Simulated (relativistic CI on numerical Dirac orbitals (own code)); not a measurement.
# Am⁶⁸⁺: computed level list

Method of calculation: Dirac-Coulomb-Breit CI, separate exchange-only KLI orbitals for each configuration, a model potential for QED, unscaled Slater integrals (own radial code, finite nucleus).

Configurations in the expansion (outside the closed core [Ne]): 3s2 3p6 3d9, 3s2 3p5 3d10, 3s 3p6 3d10, 3s2 3p6 3d8 4s, 3s2 3p6 3d8 4p, 3s2 3p4 3d10 4s, 3s2 3p6 3d8 4d, 3s2 3p5 3d9 4s, 3s2 3p4 3d10 4p, 3s2 3p6 3d8 4f, 3s2 3p4 3d10 4d, 3s2 3p5 3d9 4p, 3s2 3p6 3d7 4s2, 3s 3p5 3d10 4s, 3s2 3p5 3d9 4d, 3s2 3p6 3d7 4s 4p. Levels of other configurations are missing.

The lowest level is 3s2 3p6 3d9 2D_5/2, with 100 % of that term; Hund's rules for 3s2 3p6 3d9 give 2D with J = 5/2, in agreement.

```
No.   Configuration  Term     J  E (10³ cm⁻¹)    %  Next component (%)         jj configuration (%)
  1     3s2 3p6 3d9    2D   5/2           0.0  100                                    3d5/2^5 (100)
  2     3s2 3p6 3d9    2D   3/2        1780.1  100                            3d3/2^3 3d5/2^6 (100)
  3    3s2 3p5 3d10   2P°   3/2        6134.1  100                                    3p3/2^3 (100)
  4    3s2 3p5 3d10   2P°   1/2       15023.2  100                              3p1/2 3p3/2^4 (100)
  5     3s 3p6 3d10    2S   1/2       17974.5  100                                         3s (100)
  6  3s2 3p6 3d8 4s    4F   9/2       23768.9   84               16 2G             3d5/2^4 4s (100)
  7  3s2 3p6 3d8 4s    2F   7/2       23805.1   61               22 4F             3d5/2^4 4s (100)
  8  3s2 3p6 3d8 4s    2D   5/2       23882.2   48               44 4P             3d5/2^4 4s (100)
  9  3s2 3p6 3d8 4s    2D   3/2       23901.1   49               35 2P             3d5/2^4 4s (100)
 10  3s2 3p6 3d8 4s    2S   1/2       24125.8   55               30 4P             3d5/2^4 4s (100)
 11  3s2 3p6 3d8 4p   4D°   7/2       24988.1   45              25 2F°          3d5/2^4 4p1/2 (100)
 12  3s2 3p6 3d8 4p   2G°   9/2       25003.3   41              26 4G°          3d5/2^4 4p1/2 (100)
 13  3s2 3p6 3d8 4p   2P°   3/2       25096.4   30              29 2D°          3d5/2^4 4p1/2 (100)
 14  3s2 3p6 3d8 4p   2F°   5/2       25104.6   39              30 2D°          3d5/2^4 4p1/2 (100)
 15  3s2 3p6 3d8 4p   2P°   1/2       25337.0   65              25 4D°          3d5/2^4 4p1/2 (100)
 16  3s2 3p6 3d8 4s    4F   7/2       25544.5   76               24 2F     3d3/2^3 3d5/2^5 4s (100)
 17  3s2 3p6 3d8 4s    4F   5/2       25555.3   63               36 2F     3d3/2^3 3d5/2^5 4s (100)
 18  3s2 3p6 3d8 4s    4P   5/2       25655.1   49               23 2F     3d3/2^3 3d5/2^5 4s (100)
 19  3s2 3p6 3d8 4s    4P   3/2       25665.3   29               26 2P     3d3/2^3 3d5/2^5 4s (100)
 20  3s2 3p6 3d8 4s    2G   9/2       25701.7   84               16 4F     3d3/2^3 3d5/2^5 4s (100)
 21  3s2 3p6 3d8 4s    2G   7/2       25711.9   83               15 2F     3d3/2^3 3d5/2^5 4s (100)
 22  3s2 3p6 3d8 4s    4P   3/2       25718.9   63               34 2P     3d3/2^3 3d5/2^5 4s (100)
 23  3s2 3p6 3d8 4s    2P   1/2       25742.7   67               33 4P     3d3/2^3 3d5/2^5 4s (100)
 24  3s2 3p6 3d8 4p   4G°   7/2       26761.6   55              19 2G°  3d3/2^3 3d5/2^5 4p1/2 (100)
 25  3s2 3p6 3d8 4p   4F°   5/2       26772.2   38              28 4D°  3d3/2^3 3d5/2^5 4p1/2 (100)
 26  3s2 3p6 3d8 4p   2D°   3/2       26869.6   25              23 4D°  3d3/2^3 3d5/2^5 4p1/2 (100)
 27  3s2 3p6 3d8 4p   2D°   5/2       26886.1   28              25 2F°  3d3/2^3 3d5/2^5 4p1/2 (100)
 28  3s2 3p6 3d8 4p   2H°   9/2       26913.2   62              28 2G°  3d3/2^3 3d5/2^5 4p1/2 (100)
 29  3s2 3p6 3d8 4p   4P°   1/2       26920.4   52              28 4D°  3d3/2^3 3d5/2^5 4p1/2 (100)
 30  3s2 3p6 3d8 4p   2F°   7/2       26943.2   53              33 2G°  3d3/2^3 3d5/2^5 4p1/2 (100)
 31  3s2 3p6 3d8 4p   4D°   3/2       26962.7   42              31 2P°  3d3/2^3 3d5/2^5 4p1/2 (100)
 32  3s2 3p6 3d8 4s    4F   3/2       27387.1   63               31 2D     3d3/2^2 3d5/2^6 4s (100)
 33  3s2 3p6 3d8 4s    2F   5/2       27402.0   37               30 2D     3d3/2^2 3d5/2^6 4s (100)
 34  3s2 3p6 3d8 4s    2S   1/2       27672.1   45               36 4P     3d3/2^2 3d5/2^6 4s (100)
 35  3s2 3p6 3d8 4p   4G°  11/2       28191.8   83              17 2H°          3d5/2^4 4p3/2 (100)
 36  3s2 3p6 3d8 4p   4F°   9/2       28227.5   57              38 2G°           3d5/2^4 4p3/2 (99)
 37  3s2 3p6 3d8 4p   2D°   5/2       28229.5   59              21 2F°           3d5/2^4 4p3/2 (99)
 38  3s2 3p6 3d8 4p   2F°   7/2       28230.6   54              32 4D°           3d5/2^4 4p3/2 (99)
 39  3s2 3p6 3d8 4p   2D°   5/2       28304.6   56              25 4P°           3d5/2^4 4p3/2 (99)
 40  3s2 3p6 3d8 4p   2F°   7/2       28338.6   47              42 4D°          3d5/2^4 4p3/2 (100)
 41  3s2 3p6 3d8 4p   2P°   1/2       28341.2   60              25 2S°           3d5/2^4 4p3/2 (99)
 42  3s2 3p6 3d8 4p   2P°   3/2       28352.6   52              27 2D°           3d5/2^4 4p3/2 (99)
 43  3s2 3p6 3d8 4p   2P°   3/2       28568.5   55              15 2D°           3d5/2^4 4p3/2 (99)
 44  3s2 3p6 3d8 4p   4G°   5/2       28601.1   47              38 2F°  3d3/2^2 3d5/2^6 4p1/2 (100)
 45  3s2 3p6 3d8 4p   2D°   3/2       28657.2   42              30 4F°  3d3/2^2 3d5/2^6 4p1/2 (100)
```

Energies count from the lowest computed level; ° marks odd parity. Filled j subshells are mostly left out of the jj labels.

The mean weight of the leading LS term, summed over parents, in these 45 levels is 59 %, and that of the leading jj configuration (from the same eigenvectors) 100 %, so the LS labels are nominal.

At this charge energies of transitions that change n are usually good to better than 1 %, and those within a shell (Δn = 0) to a few per cent.

LS names give the leading component of a level, which can be under half, so a name can repeat, a term be missing and a line seem to break the LS rules.

The run behind this took 0.88 s (wall time) on one thread (processor not recorded).
